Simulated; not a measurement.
The numbers below are computed, except where a source is named.
Species: Pd V. Configuration: [Kr] 4d6. Level of theory: non-relativistic Kohn-Sham, revPBE, spin-polarised, spherical densities, point nucleus; open shells are filled with parallel spins first (spin-orbit coupling, left out, can overturn this in heavy ions); relativity is left out, which matters for an element this heavy (a radial shooting solver on a logarithmic mesh with Libxc functionals).

Radial electron density D(r) = 4 pi r^2 rho(r):

```
   r/bohr * D(r) (the largest magnitude, 72.1, reaches the edge; | marks zero)
 0.003104 |    *
 0.004042 |      *
 0.005263 |          *
 0.006853 |               *
 0.008852 |                      *
  0.01153 |                             *
  0.01501 |                                    *
  0.01954 |                                          *
  0.02545 |                                           *
  0.03287 |                                        *
   0.0428 |                                     *
  0.05574 |                                       *
  0.07258 |                                               *
  0.09375 |                                                      *
   0.1221 |                                                    *
    0.159 |                                         *
    0.207 |                                     *
   0.2695 |                                          *
   0.3482 |                                         *
   0.4533 |                         *
   0.5903 |            *
   0.7686 |           *
    1.001 |           *
    1.293 |       *
    1.684 |  *
    2.192 |*
    2.854 *
    3.717 *
```

D(r) has 4 maxima, at r = 0.0239, 0.102, 0.301, 0.895 bohr, and minima at 0.0460, 0.199, 0.682 bohr, inside which lie 2.02, 11.27, 29.00 electrons.

The run behind this took 0.14 s of wall time on one thread of Arm Neoverse V2. The host was shared, so the time is rough.
